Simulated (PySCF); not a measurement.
## Energy profile

The step: BHF₂ ([F][BH][F]) + CH₂O ([CH2][O]) → CH₃BF₂O ([CH3][O][B]([F])[F]); bonds formed: H2–C6; dative contacts that become bonds: B1–O5; bonds broken: B1–H2 (atoms numbered as in the saddle structure below).

```csv
atom,x (Å),y (Å),z (Å)
B1,-0.0958,-0.9576,-0.0320
H2,1.0216,-0.4198,-0.2037
F3,-0.6205,-1.4774,-1.1421
F4,-0.2119,-1.6007,1.1300
O5,-1.0904,0.5485,0.2297
C6,0.0180,1.0781,0.0526
H7,0.3216,1.4587,-0.9357
H8,0.6575,1.3702,0.9012
```

Electronic energies by CCSD(T) at an estimated basis limit (MP2 extrapolated from triple and quadruple zeta, plus CCSD(T) − MP2 in triple zeta), on PBE0-D4/def2-TZVP structures; CH$_{3}$BF$_{2}$O, singlet; no counterpoise correction. Computed with PySCF 2.14 with density fitting (its default auxiliary sets; JK sets also for MP2 and CCSD(T)) (basis: def2-TZVPP and def2-QZVPP); correlated methods freeze the cores. Extrapolation: Hartree–Fock as exp(−7.88 √X), correlation as X^−2.97.

**Question.** Give the profile in kJ/mol, counted from the separated reactants. (An estimate is asked for; the value comes from the calculation.)

**Answer.** The calculation gives:
```csv
point,kJ/mol
"separated: BHF$_{2}$ (linked as [F][BH][F]; B1, H2, F3, F4; singlet) + CH$_{2}$O (linked as [CH2][O]; O5, C6, H7, H8; singlet)",0.0
start structure,-28.9
saddle,81.4
end structure,-236.1
```

T1 diagnostic: at most 0.016.

For scale, one of the runs: CCSD(T)/def2-TZVPP, 197 basis functions, launched by `OMP_NUM_THREADS=4 python run.py`. The run took 12 min on 4 CPU threads of an Intel Xeon (shared host), with 3.1 GiB of host memory at its peak.
